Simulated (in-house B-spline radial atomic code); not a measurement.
Atomic self-consistent-field run: the thorium ion Th⁺ (with a hole in an inner shell). Method: Dirac-Kohn-Sham PBE, spherical fractional occupations, Fermi nucleus of rms radius 5.7848 fm. Calculated with a radial B-spline atomic code at the basis-set limit.

Command:
```bash
python run_scf.py task.json out
```
Settings (nuclear radius in fm, mass in u):
```
Z                90
configuration    1s2 2s2 2p6 3s2 3p6 3d10 4s1 4p6 4d10 4f14 5s2 5p6 5d10 6s2 6p6 6d2 7s2
hamiltonian      dirac
method           pbe,pbe
spin_polarised   False
nucleus          fermi
rms_radius       5.7848
atomic_mass      232.03805
speed_of_light   137.035999084
```

Output (hartree, bohr):
```
 radial grid: 80 intervals, B-splines of order 8, outer radius 60 bohr

 iter        energy (Eh)    residual
    1      -26469.713320    1.34e+00
    2      -26472.700035    2.00e-01
    3      -26474.290187    4.68e-02
    4      -26474.379626    1.98e-02
    5      -26474.384556    6.30e-03
    6      -26474.386278    1.56e-03
    7      -26474.386372    4.44e-04
    8      -26474.386377    5.22e-05
    9      -26474.386377    9.06e-06
   10      -26474.386377    4.68e-07

 total energy                    -26474.38638
 kinetic                           31999.5396
 electron-nucleus                 -67834.4963
 Hartree                            9817.1813
 exchange-correlation               -456.6109

 first-order corrections (not in the total)
   Gaunt                            38.7418
   retardation                      -4.0948
   frequency dependence             -0.8931
   self-energy                      30.7623
   Uehling                          -7.4195
   Wichmann-Kroll                    0.3850
   recoil                            0.0359

 orbital      occ     eigenvalue          <r>       <r^2>       <1/r>       r_max    small
 1s1/2      2.000     -4032.2226    0.0141068  0.00027873     117.811    0.008453  1.21e-01
 2s1/2      2.000      -748.4377    0.0584692  0.00411986      29.658     0.05021  2.84e-02
 2p1/2      2.000      -721.9425    0.0474527  0.00284862     29.6356     0.03601  2.85e-02
 2p3/2      4.000      -595.7585    0.0574058  0.00401608     22.2176     0.04469  2.43e-02
 3s1/2      2.000      -188.7687     0.152086    0.026625     10.8207      0.1415  9.71e-03
 3p1/2      2.000      -176.5795     0.142984   0.0239522     10.7357      0.1311  9.68e-03
 3p3/2      4.000      -147.6653     0.160919   0.0301016     8.77904      0.1484  8.44e-03
 3d3/2      4.000      -127.9572     0.138937   0.0226517     8.68202      0.1143  8.34e-03
 3d5/2      6.000      -122.0198     0.144265    0.024294       8.278       0.119  8.02e-03
 4s1/2      1.000       -48.4545     0.330698    0.123572     4.64787      0.3151  3.51e-03
 4p1/2      2.000       -42.9687     0.329201     0.12344     4.54173      0.3111  3.42e-03
 4p3/2      4.000       -35.4542     0.364729    0.151094     3.86984      0.3446  2.95e-03
 4d3/2      4.000       -26.6045     0.362052    0.151057     3.69039      0.3327  2.74e-03
 4d5/2      6.000       -25.2065     0.372776    0.159904     3.54928      0.3423  2.62e-03
 4f5/2      6.000       -13.6126     0.363026    0.154457     3.28021      0.2923  2.29e-03
 4f7/2      8.000       -13.2523      0.36832    0.158847      3.2274      0.2966  2.24e-03
 5s1/2      2.000       -11.2001     0.690209    0.532459      2.0645      0.6557  1.12e-03
 5p1/2      2.000        -9.0793     0.718502    0.579497     1.95668      0.6752  1.03e-03
 5p3/2      4.000        -7.3052     0.794708    0.708426     1.70896       0.745  8.76e-04
 5d3/2      4.000        -4.1618     0.889947    0.898395     1.49408      0.8066  6.96e-04
 5d5/2      6.000        -3.8934     0.916579    0.952893     1.44236      0.8294  6.61e-04
 6s1/2      2.000        -2.1203      1.49091     2.47767    0.894446       1.382  2.90e-04
 6p1/2      2.000        -1.4829      1.64943     3.04721    0.800431         1.5  2.37e-04
 6p3/2      4.000        -1.1601      1.85201     3.84441    0.699317       1.672  1.90e-04
 6d3/2      0.800        -0.4145      2.59432      7.7146    0.493964       2.166  9.64e-05
 6d5/2      1.200        -0.3864      2.69876     8.35229    0.473549       2.247  8.90e-05
 7s1/2      2.000        -0.3924      3.57294     14.2423    0.354441       3.221  5.27e-05
```

Run time, properties included: 1.8 s on 1 thread of Arm Neoverse V1 (shared host).

For the Dirac Hamiltonian the kinetic term is c α·p + (β - 1)c².
